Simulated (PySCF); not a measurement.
## A small calculation by hand: oscillator strength and radiative lifetime

C5H6O, SMILES C1=CO[C@H]1C=C.

The structure is a stationary point at ωB97X-D3(BJ)/def2-SVP. The structure was generated by enumeration; whether it is a known compound was not checked. The values are those of a single conformer.

TDDFT-CAM-B3LYP/def2-SVPD in PySCF puts the first singlet state with f over 0.02 at 6.02 eV (vertical), with the transition dipole (0.559, -0.218, -0.122) in atomic units.

Task: Find the oscillator strength, the wavelength and the radiative lifetime that this transition would have in vacuum if emission retraced absorption.

Result: 
|μ|² = 0.3749 au, so |μ| = 1.56 D. ΔE = 6.02/27.211 = 0.2212 hartree. f = (2/3) ΔE |μ|² = 0.055 (the program prints 0.055).
λ = 1239.84/6.02 = 206 nm; ν = 48555 cm⁻¹.
Einstein's coefficient A = 0.6670 ν² f s⁻¹ (ν in cm⁻¹) = 8.7e7 s⁻¹, so τ = 1/A = 12 ns. This state is S1. The figure is the radiative limit of this one transition; relaxation, internal conversion, crossing to triplets and a medium change what is measured.
